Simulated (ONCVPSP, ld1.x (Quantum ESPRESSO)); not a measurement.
**Hardness and transferability of assorted potentials**

Generated with ld1.x 7.5 (TM, RRKJ, ultrasoft, PAW), atompaw 4.2 or ONCVPSP 4.0.1. The cutoff is in Ry: for ld1.x and atompaw files where the sum of valence levels is converged to 10 mRy in a Bessel basis, for ONCV files where the hardest occupied wave has 1 mHa per electron of residual kinetic energy. The error is the largest all-electron minus pseudo excitation energy over each file’s own four to seven test configurations (ionisations up to +4, promotions, holes and added fractions of an electron), all of which were solved. The labels leave out finer settings (local radius, basis sizes, second energies), which also bear on the numbers. Spin-polarised tests are not counted. The rows are a selection from randomly drawn settings: files with unsolved tests, undetermined cutoffs or missed reference levels are left out.

A true bound ghost makes a file unfit for plane-wave use even where its test errors are small: the radial tests pick states by their node count and pass the ghost by.

```csv
element,potential,cutoff (Ry),largest error (meV),bound ghosts
Fe,"ONCV, LDA (Perdew-Zunger), scalar-relativistic, rc 1.20/0.80/1.50 (spd), local smoothed, core correction no, reference 3s2 3p6 3d6 4s2, qcut 8.6/12.5/9, projectors 2/1/3",123,+18,none
Ga,"ONCV, BLYP, scalar-relativistic, rc 1.85/2.70/0.70 (spd), local smoothed, core correction no, reference 3d10 4s1.5 4p1.5, qcut 3/2.9/15.8, projectors 2/1/2",608,-261,"s, p"
Lu,"ONCV, PBE, scalar-relativistic, rc 1.85/2.45/2.75/1.05 (spdf), local smoothed, core correction yes, reference 4f14 5s2 5p6 5d1 6s1 6p1, qcut 6.5/6.8/5.8/17.7, projectors 2/2/2/3",268,-5.7,s
Bi,"ultrasoft, PBE, non-relativistic, rc 2.05/2.20/1.80 (spd), local smoothed, core correction yes, reference 6s2 6p2",10,-127,"s, p, d"
Bi,"TM, PBE, scalar-relativistic, rc 1.60/1.85 (sp), local s, core correction yes, reference 6s2 6p1",50,-453,none
Ra,"ONCV, PBE, scalar-relativistic, rc 2.90/3.50/3.00 (spd), local smoothed, core correction yes, reference 6s2 6p6 7s1.75 7p0.25, qcut 3.3/5/3.4, projectors 3/2/2",8,-3.8,none
```

**Question.** Fill in the row for F: ONCV, LDA (Perdew-Wang 92), scalar-relativistic, rc 0.85/1.85 (sp), local smoothed, core correction no, reference 2s1.5 2p5.5, qcut 7.1/6.4, projectors 1/2.

**Answer.** cutoff 216 Ry, largest error +1241 meV, bound ghosts: none.

**Question.** Fill in the row for Ir: ONCV, PBEsol, scalar-relativistic, rc 2.50/2.20/1.55 (spd), local d, core correction yes, reference 5d7 6s1, qcut 2.4/3.5/5.4, projectors 2/2/0.

**Answer.** cutoff 49 Ry, largest error -67 meV, bound ghosts: p, s.

Run times: 8 timed runs behind this took 2.2 to 13 s of wall time each (median 2.9 s), on one thread (processor not recorded).
